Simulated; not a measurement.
Intended: Cl$_{4}$Ti, singlet, geometry from GFN2-xTB (such geometries of metal compounds can be far from the true shape), the program with PBE/6-31G.

Here is a job for the program.
Input:
```yaml
crystal:
  periodic: [false, false, false]
  atoms:
    - {symbol: Ti, position_ang: [-0.00000000, -0.00000000, -0.00000000]}
    - {symbol: Cl, position_ang: [3.18605268, -1.00636894, -2.18003817]}
    - {symbol: Cl, position_ang: [1.15783544, 0.90043651, 3.71010886]}
    - {symbol: Cl, position_ang: [-1.78755791, 3.16684860, -1.64072644]}
    - {symbol: Cl, position_ang: [-2.55633021, -3.06091615, 0.11065575]}
basis:
  gaussian:
    orbitals: 6-31G
hamiltonian:
  xc: pbe
```

It wrote (shortened):

```
Functional definition: PBE
964 factors; integrals over basis functions are off by at most 5.4e-4 eV
mean field evaluation 1: about -73120.8181 eV, gradient 5.9e1 eV
mean field evaluation 2: about -71275.7267 eV, gradient 6.5e2 eV
mean field evaluation 4: about -71847.9653 eV, gradient 5.1e2 eV
mean field evaluation 8: about -73167.3318 eV, gradient 2.9e0 eV
mean field evaluation 16: about -73167.4516 eV, gradient 1.1e-4 eV
mean field evaluation 32: about -73164.5025 eV, gradient 1.7e1 eV
mean field evaluation 64: about -73166.3136 eV, gradient 1.6e-5 eV
mean field evaluation 96: about -73166.0720 eV, gradient 4.5e0 eV
mean field evaluation 128: about -73166.0184 eV, gradient 1.8e1 eV
mean field evaluation 160: about -73167.4516 eV, gradient 2.3e-6 eV
mean field -73167.45162581 eV, -2688.8542525687 hartree, gradient 2.3e-6 eV, S^2 0.000000; 4 other end points of the search recorded, 0 dependent functions left out
reference -73167.45169264 eV, -2688.8542550246 hartree; 45, 45 occupied and 36, 36 virtual orbitals, 964 factors
Total energy: -73167.45169264 eV, -2688.8542550246 hartree
```

**Question.** Why isn't this the intended calculation, and what should change?

**Answer.** Coordinates in bohr were typed under position_ang. The run ends without an error, but with the wrong result: -2688.85426 Eh against -2689.39399 Eh for the correct input (338.7 kcal/mol). Mend: convert them to ångström.
Input:
```diff
-    - {symbol: Cl, position_ang: [3.18605268, -1.00636894, -2.18003817]}
-    - {symbol: Cl, position_ang: [1.15783544, 0.90043651, 3.71010886]}
-    - {symbol: Cl, position_ang: [-1.78755791, 3.16684860, -1.64072644]}
-    - {symbol: Cl, position_ang: [-2.55633021, -3.06091615, 0.11065575]}
+    - {symbol: Cl, position_ang: [1.68598647, -0.53254751, -1.15362652]}
+    - {symbol: Cl, position_ang: [0.61270013, 0.47649048, 1.96330506]}
+    - {symbol: Cl, position_ang: [-0.94593491, 1.67582411, -0.86823504]}
+    - {symbol: Cl, position_ang: [-1.35275169, -1.61976707, 0.05855650]}
 basis:
```
